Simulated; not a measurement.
Input (B97M-V/def2-TZVPD):

Input:
```yaml
crystal:
  periodic: [false, false, false]
  atoms:
    - {symbol: C, position_ang: [1.56741911, 0.19226190, -0.24238186]}
    - {symbol: C, position_ang: [0.25541148, 0.08046390, 0.08999925]}
    - {symbol: C, position_ang: [-0.91196046, 0.43794183, 0.72246319]}
    - {symbol: C, position_ang: [-0.97167878, -0.65593163, -0.33290280]}
    - {symbol: H, position_ang: [2.04624097, -0.53299267, -0.89217095]}
    - {symbol: H, position_ang: [2.19702805, 0.97552997, 0.17314871]}
    - {symbol: H, position_ang: [-1.42213992, 1.39605464, 0.69285021]}
    - {symbol: H, position_ang: [-1.16542224, -1.69042698, -0.02450359]}
    - {symbol: H, position_ang: [-1.29085491, -0.47658087, -1.37239106]}
basis:
  gaussian:
    orbitals: def2-TZVPD
hamiltonian:
  xc: {name: B97M-V}
total_charge: -1
output: {forces: true}
```

Output:

```
WARN dft: RAYON_NUM_THREADS=4 ignored (pool sized by the plan → 4); use --threads N
Functional definition: B97M-V
integrals: 0.09 GiB planned
951 factors; their error is unknown
mean field: 0.91 GiB planned
mean field evaluation 1: about -4222.7680 eV, gradient 4.5e1 eV
mean field evaluation 2: about -4197.8325 eV, gradient 8.8e1 eV
mean field evaluation 4: about -4228.0957 eV, gradient 1.0e1 eV
mean field evaluation 8: about -4228.3948 eV, gradient 1.9e-1 eV
mean field evaluation 16: about -4228.3631 eV, gradient 1.3e-2 eV
mean field -4228.36307842 eV, -155.3894770444 hartree, gradient 6.1e-5 eV, S^2 0.000000; 0 other end points of the search recorded, 0 dependent functions left out
the calculation of the forces begins
reference -4228.36315087 eV, -155.3894797068 hartree; 15, 15 occupied and 178, 178 virtual orbitals, 951 factors
Total energy: -4228.36315087 eV, -155.3894797068 hartree
Atom 0 at     1.567419     0.192262    -0.242382 Å, force    -0.147302    -0.032396     0.019835 eV/Å
Atom 1 at     0.255411     0.080464     0.089999 Å, force    -0.088444    -0.019809    -0.123430 eV/Å
Atom 2 at    -0.911960     0.437942     0.722463 Å, force     0.058555    -0.173235    -0.097776 eV/Å
Atom 3 at    -0.971679    -0.655932    -0.332903 Å, force     0.188477     0.183871     0.176986 eV/Å
Atom 4 at     2.046241    -0.532993    -0.892171 Å, force    -0.037840     0.055174     0.067333 eV/Å
Atom 5 at     2.197028     0.975530     0.173149 Å, force    -0.046552    -0.058836    -0.024914 eV/Å
Atom 6 at    -1.422140     1.396055     0.692850 Å, force     0.038454    -0.043689    -0.039014 eV/Å
Atom 7 at    -1.165422    -1.690427    -0.024504 Å, force     0.009912     0.095686    -0.021955 eV/Å
Atom 8 at    -1.290855    -0.476581    -1.372391 Å, force     0.024740    -0.006766     0.042935 eV/Å
Dipole moment:    -0.027743    -0.043817    -0.301200 e Å
```
